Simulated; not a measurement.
A CCSD(T) single point on `C=C[SiH2][O]` radical.

```yaml
crystal:
  periodic: [false, false, false]
  atoms:
    - {symbol: C, position_ang: [0.066836, 1.432853, -0.588541]}
    - {symbol: C, position_ang: [0.248617, 0.119878, -0.705627]}
    - {symbol: Si, position_ang: [-0.121795, -1.018335, 0.705601]}
    - {symbol: O, position_ang: [-1.177723, -2.238529, 0.333459]}
    - {symbol: H, position_ang: [0.287051, 2.125368, -1.396301]}
    - {symbol: H, position_ang: [-0.312279, 1.875465, 0.329200]}
    - {symbol: H, position_ang: [0.622665, -0.280666, -1.645544]}
    - {symbol: H, position_ang: [1.049362, -1.867668, 1.091236]}
    - {symbol: H, position_ang: [-0.574233, -0.194565, 1.859518]}
basis:
  gaussian: {orbitals: def2-TZVPP}
magnetization: {spin_polarized: true, initial_magnetization: 1}
correlation: {method: ccsd_t}
scf: {omitted_lower_state_checks: [cluster_reference]}
output: {orbitals: {seedname: orbitals}}
```

```sh
$ dft run in.yaml --threads 4 --pin off --events-out ev --progress --plain --max-ram 10444MiB
```

The program prints (abridged):

```
Functional definition: HF
1207 factors; integrals over basis functions are off by at most 1.1e-3 eV
mean field evaluation 1: about -12031.5168 eV, gradient 3.5e1 eV
mean field evaluation 2: about -12031.5218 eV, gradient 3.5e1 eV
mean field evaluation 4: about -12039.4521 eV, gradient 7.2e0 eV
mean field evaluation 8: about -12040.6683 eV, gradient 4.6e-1 eV
mean field evaluation 16: about -12040.6780 eV, gradient 6.8e-5 eV
mean field -12040.67800478 eV, -442.4867552109 hartree, gradient 2.3e-6 eV, S^2 0.759131; 7 other end points of the search recorded, 0 dependent functions left out
8 core orbitals not correlated: weight in the atoms' cores, before any rotation towards them, 1.000 or more for the frozen orbitals, at most 0.000 for the correlated occupied ones
reference -12040.67800478 eV, -442.4867552109 hartree; 12, 11 occupied and 185, 186 virtual orbitals, 1207 factors
second order -17.06710969 eV of doubles, -0.00000000 eV of singles
cycle   1  -17.78625840 eV  change   -7.2e-1 eV  update   9.3e-2
cycle   2  -18.26142619 eV  change   -4.8e-1 eV  update   3.1e-2
cycle   3  -18.36879713 eV  change   -1.1e-1 eV  update   1.9e-2
cycle   4  -18.36888868 eV  change   -9.2e-5 eV  update   9.2e-3
cycle   5  -18.37220635 eV  change   -3.3e-3 eV  update   6.0e-3
cycle   6  -18.37663194 eV  change   -4.4e-3 eV  update   2.9e-3
cycle   7  -18.37691928 eV  change   -2.9e-4 eV  update   1.2e-3
cycle   8  -18.37720224 eV  change   -2.8e-4 eV  update   6.5e-4
cycle   9  -18.37723999 eV  change   -3.8e-5 eV  update   4.4e-4
cycle  10  -18.37697210 eV  change    2.7e-4 eV  update   3.6e-4
cycle  11  -18.37705582 eV  change   -8.4e-5 eV  update   3.0e-4
cycle  12  -18.37712657 eV  change   -7.1e-5 eV  update   2.3e-4
cycle  13  -18.37723399 eV  change   -1.1e-4 eV  update   1.9e-4
cycle  14  -18.37726743 eV  change   -3.3e-5 eV  update   1.7e-4
cycle  15  -18.37721495 eV  change    5.2e-5 eV  update   1.6e-4
cycle  16  -18.37720708 eV  change    7.9e-6 eV  update   1.5e-4
cycle  17  -18.37721073 eV  change   -3.6e-6 eV  update   1.4e-4
cycle  18  -18.37723759 eV  change   -2.7e-5 eV  update   1.2e-4
cycle  19  -18.37727331 eV  change   -3.6e-5 eV  update   8.9e-5
cycle  20  -18.37726696 eV  change    6.3e-6 eV  update   4.4e-5
cycle  21  -18.37725499 eV  change    1.2e-5 eV  update   2.2e-5
perturbative correction -0.72512531 eV, -0.0266478637 hartree
Total energy: -12059.78038508 eV, -443.1887547389 hartree
Checks for a lower state left out: cluster_reference
```

Hardware: 4 threads of an Arm Neoverse V1 on a shared host. Wall time 3.3 min, peak host memory 7 GiB.

Correlation energy per correlated electron: -0.831 eV. T1 diagnostic: 0.0182.
